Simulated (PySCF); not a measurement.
Cartesian coordinates in Å; atom numbers follow the order of the lines, from 1:
```xyz
23

In    1.3225    0.1395    1.3517
C     0.2696    0.1925    3.2125
H    -0.4613    1.0132    3.1825
H     0.9466    0.3421    4.0644
H    -0.2671   -0.7584    3.3417
C     3.2292    0.1567    0.3849
H     3.3152   -0.7469   -0.2355
H     4.0549    0.1768    1.1090
H     3.2957    1.0419   -0.2635
O     0.0806    1.4666    0.0602
C    -0.7726    1.1566   -0.8017
C    -1.3931    2.3716   -1.5115
F    -0.5107    2.8746   -2.3739
F    -1.7020    3.3133   -0.6306
F    -2.4963    2.0578   -2.1887
C    -1.1858   -0.1177   -1.2072
C    -0.6557   -1.2971   -0.6708
C    -1.2351   -2.6333   -1.1668
F    -0.2691   -3.5240   -1.3429
F    -1.8995   -2.5042   -2.3141
F    -2.0825   -3.1086   -0.2550
O     0.2255   -1.4287    0.2084
H    -1.9515   -0.1945   -1.9750
```

[PySCF 2.14: PBE0-D3(BJ)/def2-SVP geometry; σ from GIAO-KT2/pcSseg-1 (def2-TZVP on In); equivalent nuclei averaged; in vacuum; one computed conformer; scalar relativity only through the core potential]

δ = σ(ref) − σ, references computed at the same level: TMS for ¹³C (σ = 183.22 ppm), ¹H (σ = 31.18 ppm); H2O for ¹⁷O (σ = 330.66 ppm); ¹⁹F (σ = 138.57 ppm) vs CFCl3.

```
                  atoms  nucleus  count  δ (ppm)
                  C2/C6      ¹³C      2     -3.1
      H3/H4/H5/H7/H8/H9       ¹H      6        ?
                    C16      ¹³C      1     87.5
                O10/O22      ¹⁷O      2    336.2
                C12/C18      ¹³C      2        ?
                C11/C17      ¹³C      2    172.4
F13/F14/F15/F19/F20/F21      ¹⁹F      6   -115.6
                    H23       ¹H      1     6.05
```

Task: Complete the table.

Result: 
- C12/C18: 122.4 ppm, carbon bonded to C, 3 F
- H3/H4/H5/H7/H8/H9: 0.29 ppm, hydrogen on a carbon bonded to In

In is described by an effective core potential, so it has no shielding of its own here; spin–orbit effects on the atoms bonded to it, which can be large, are absent, and the values of these neighbours are rough. Shifts are as computed, not scaled to solution data. Of 1313 compounds with measured shifts, 239 miss one by over three times the rms of a fit or turn the order of signals round; such compounds aren't used in these exercises. The averaged F atoms aren't alike in the static structure (σ from 243 to 261 ppm); the average presumes fast exchange among these sites. Unscaled 19F shifts against computed CFCl3 carry errors that often reach 10 to 50 ppm. Unscaled 17O shifts of doubly bonded oxygen tend to come out too high, by tens of ppm or more. Experimental scales use liquid or dissolved standards, which lie at an offset from isolated H2O (liquid H2O: subtract about 36 ppm).

The KT2/pcSseg-1 In:def2-TZVP NMR shielding run behind this (23 atoms in its input) took 52 s (wall time) on 2 threads of AMD EPYC 9R45, with a peak memory of 2.5 GiB. The host was shared with other jobs.
